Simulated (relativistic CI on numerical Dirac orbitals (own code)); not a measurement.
## One change at a time: Cf XXI

Base calculation: Dirac-Coulomb-Breit CI, orbitals from a KLI potential per configuration, model QED (radiative potential, 1s self-energy scaled to tabulated hydrogen-like ionisation energies), unscaled Slater integrals.

Configuration list (outside the closed core [Kr] 4d10 4f14): 5s2.5p6.5d10, 5s2.5p6.5d9.5f, 5s2.5p6.5d9.6s, 5s2.5p6.5d9.5g, 5s2.5p6.5d9.6p, 5s2.5p5.5d10.5f, 5s2.5p6.5d9.6d, 5s2.5p5.5d10.5g, 5s.5p6.5d10.5f, 5s2.5p5.5d10.6s, 5s2.5p6.5d9.7s, 5s2.5p6.5d9.6f, 5s2.5p6.5d9.7p, 5s2.5p5.5d10.6p, 5s.5p6.5d10.5g, 5s2.5p6.5d9.7d, 5s2.5p6.5d9.6g, 5s2.5p6.5d9.8s. Double excitations out of closed p, d and f shells are left out; levels of such configurations are missing from the list, as are those of other unlisted configurations, and high levels can miss mixing partners.

Variants: (1) QED terms removed; (2) one mean potential for all configurations. Shifts of the energy above 5s2.5p6.5d10 1S_0, in cm⁻¹, for the lowest level and the first level of each name with at least 55 % of one term (blank where a level changes its place among those of its configuration and J or its character, or is not in the variant):

| Level | Base | Δ(1) | Δ(2) |
| --- | --- | --- | --- |
| 5s2.5p6.5d10 1S_0 | 0 | 0 | 0 |
| 5s2.5p6.5d9.6s 3D_3 | 972042 | -2978 | -1494 |
| 5s2.5p6.5d9.5f 3P°_0 | 1061677 | +101 | -1148 |
| 5s2.5p6.5d9.5f 3P°_1 | 1073968 | +86 | -1149 |
| 5s2.5p6.5d9.6s 3D_1 | 1089158 | -3229 | -1280 |
| 5s2.5p6.5d9.5f 3H°_5 | 1095939 | +99 | -1153 |
| 5s2.5p6.5d9.5f 3H°_6 | 1108203 | +15 | -1164 |
| 5s2.5p6.5d9.5f 3F°_3 | 1110625 | +90 | -1145 |
| 5s2.5p6.5d9.5f 3F°_4 | 1132462 | +15 | -1157 |
| 5s2.5p6.5d9.5f 3G°_5 | 1141389 | +14 | -1160 |
| 5s2.5p6.5d9.5f 3D°_1 | 1164602 | -41 | -1158 |
| 5s2.5p6.5d9.5f 3H°_4 | 1208406 | -141 | -1181 |
| 5s2.5p6.5d9.5f 3G°_3 | 1242724 | -243 | -1242 |
| 5s2.5p6.5d9.6p 3F°_2 | 1351209 | -887 | -1183 |
| 5s2.5p6.5d9.5f 1P°_1 | 1452989 | -197 | -886 |
| 5s2.5p6.5d9.6p 3F°_4 | 1474266 | -685 | -963 |
| 5s2.5p6.5d9.6p 1P°_1 | 1483347 | -622 | -1234 |
| 5s2.5p6.5d9.6p 3D°_3 | 1490230 | -680 | -873 |
| 5s2.5p6.5d9.6p 3P°_0 | 1579359 | -938 | -700 |
| 5s2.5p6.5d9.6d 1P_1 | 1900417 | -229 | -628 |
| 5s2.5p6.5d9.6d 3G_5 | 1905450 | -234 | -602 |
| 5s2.5p6.5d9.6d 3D_3 | 1914494 | -233 | -524 |

At this charge energies of transitions that change n are usually good to better than 1 %, and those within a shell (Δn = 0) to a few per cent.

Ionisation energy from the two ground configurations alone: base 536.063 eV. The NIST ASD value (theoretical) is 536 eV.

LS names give the leading component of a level, which can be under half, so a name can repeat, a term be missing and a line seem to break the LS rules.

Run times: 3 timed runs behind this took 1.4 to 3.1 s of wall time each, on one thread of Arm Neoverse N1. The hosts were shared with other jobs.
